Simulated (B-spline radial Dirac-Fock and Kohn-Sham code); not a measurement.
These are calculated numbers from a B-spline atomic structure program; the model is Dirac-Fock (average of configuration) total-energy differences with a finite nucleus, the Breit interaction including its frequency dependence, and self-energy and vacuum-polarisation corrections. No correlation.

**Question.** Identify the element and charge state from the binding energies below (tabulated ground configuration; the least bound level is included).

```
level  binding energy (eV)
   L2               9983.0
   M1               3378.9
   M2               3177.1
   M3               3003.7
   M4               2669.6
   N1               1547.9
 N2,3               1435.6
```

**Answer.** Dy³⁴⁺: Z = 66 with 32 electrons, [Ar] 3d10 4s2 4p2.

**Question.** Identify the element and charge state from the binding energies below (tabulated ground configuration; the least bound level is included).

```
level  binding energy (eV)
   N4                940.1
   N6                525.2
   N7                513.0
   O4                200.4
   O5                190.8
   P1                127.8
 O6,7                79.93
```

**Answer.** Pu⁶⁺: Z = 94 with 88 electrons, [Xe] 4f14 5d10 5f3 6s2 6p5.
